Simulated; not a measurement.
Sn(OH)4 (SnO4H4). Total charge 0; singlet. Geometry relaxed at r2SCAN-D4/def2-SVP.

```
atom    x (Å)    y (Å)    z (Å)
 Sn1  -0.0005  -0.0003   0.0001
  O2   0.8115  -0.9952  -1.4989
  H3   0.1737  -1.6280  -1.8624
  O4   1.5038   0.5477   1.1548
  H5   2.2329  -0.0858   1.0744
  O6  -1.3453  -1.2150   0.7829
  H7  -2.0457  -0.7023   1.2142
  O8  -0.9699   1.6626  -0.4381
  H9  -0.3605   2.4163  -0.4270
```

In the def2 sets Sn takes a core potential; there is no spin–orbit coupling.

(1) Estimate the harmonic wavenumbers at RKS r2SCAN-D4/def2-SVP (unscaled). Is this a minimum?

Answers

(1) 102, 123, 159, 159, 175, 177, 222, 222, 272, 603, 635, 646, 646, 845, 864, 871, 871, 3818, 3818, 3818, 3821 cm⁻¹. Yes, no mode is imaginary beyond noise. Zero-point energy 136.8 kJ/mol. Hardware: 4 threads of Arm Neoverse V2 on a shared host. Wall time 56 s.
